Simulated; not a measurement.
All-electron atom: the fermium ion Fm17+ in [Hg] 5f3 (the NIST ground configuration).

Method: scalar-relativistic Kohn-Sham, LB94 model potential, spin-polarised, spherical densities, finite nucleus; open shells are filled with parallel spins first (spin-orbit coupling, left out, can overturn this in heavy ions); Fermi nuclear charge, rms radius 5.89 fm (estimated from 0.836 A^(1/3) + 0.57 fm); computed with a radial shooting solver on a logarithmic mesh with Libxc functionals.

Energy parts (eV):
part                   energy
kinetic            1153784.98
electron-nucleus  -2397305.17
Hartree             316429.66
(The LB94 potential has no energy functional, so no total or exchange-correlation energy is given.)

Orbitals (lengths in bohr, moments of r in powers of bohr; r(max) is where P^2 peaks):
orbital  occ.  eigenvalue (eV)      <r>    r(max)  <1/r>
1s down     1        -143354.2  0.01198  0.006911  143.9
1s up       1        -143354.2  0.01198  0.006911  143.9
2s down     1        -28022.25  0.05024   0.04220  33.99
2s up       1        -28022.22  0.05024   0.04220  33.99
2p down     3        -22601.56  0.04803   0.03704  26.96
2p up       3        -22601.54  0.04803   0.03704  26.96
3s up       1        -7540.188   0.1299    0.1202  12.41
3s down     1        -7539.991   0.1299    0.1202  12.41
3p up       3        -6064.330   0.1361    0.1252  10.47
3p down     3        -6064.066   0.1361    0.1252  10.47
3d up       5        -4943.288   0.1244    0.1028  9.610
3d down     5        -4943.115   0.1244    0.1028  9.611
4s up       1        -2278.163   0.2791    0.2668  5.437
4s down     1        -2277.631   0.2792    0.2668  5.435
4p up       3        -1798.537   0.3042    0.2893  4.669
4p down     3        -1798.208   0.3043    0.2894  4.667
4d up       5        -1371.685   0.3138    0.2918  4.219
4d down     5        -1371.403   0.3139    0.2918  4.217
4f up       7        -940.8387   0.3025    0.2488  3.892
4f down     7        -940.4175   0.3027    0.2488  3.890
5s up       1        -793.8994   0.5588    0.5385  2.564
5s down     1        -793.7433   0.5583    0.5382  2.568
5p up       3        -635.1561   0.6290    0.6020  2.190
5p down     3        -634.5853   0.6281    0.6015  2.195
5d up       5        -483.5784   0.7062    0.6645  1.888
5d down     5        -482.6254   0.7048    0.6636  1.893
6s up       1        -370.8682    1.054     1.038  1.301
6s down     1        -369.1540    1.054     1.037  1.301
5f up       3        -336.6401   0.8251    0.7504  1.552
5f down     0        -335.3288   0.8229    0.7484  1.558

The highest occupied level is 5f up at -336.64 eV. The electron density at the nucleus is 1.371e+07 e/bohr^3 (large components only). Spin moment in Bohr magnetons: 3. For comparison, the ionisation energy in NIST's Atomic Spectra Database is 351 eV (theoretical). In exact Kohn-Sham theory the highest level is minus the ionisation energy, but local and semilocal functionals leave it too shallow, through self-interaction and a potential that decays too fast; potentials with the right tail come closer. The density falls to 0.001 e/bohr^3 at r = 2.05 bohr. Summed over all electrons, <r^2> = 17.54 bohr^2, which gives a Langevin (diamagnetic) susceptibility term of -13.9 x 10^-6 cm^3/mol. The spin density at the nucleus is -36.05 e/bohr^3 (1s 0.03, 2s 1.15, 3s -21.36, 4s 37.07, 5s -53.18, 6s 0.23).

Timing: the calculation behind this took 0.32 s of wall time on one thread (processor not recorded).
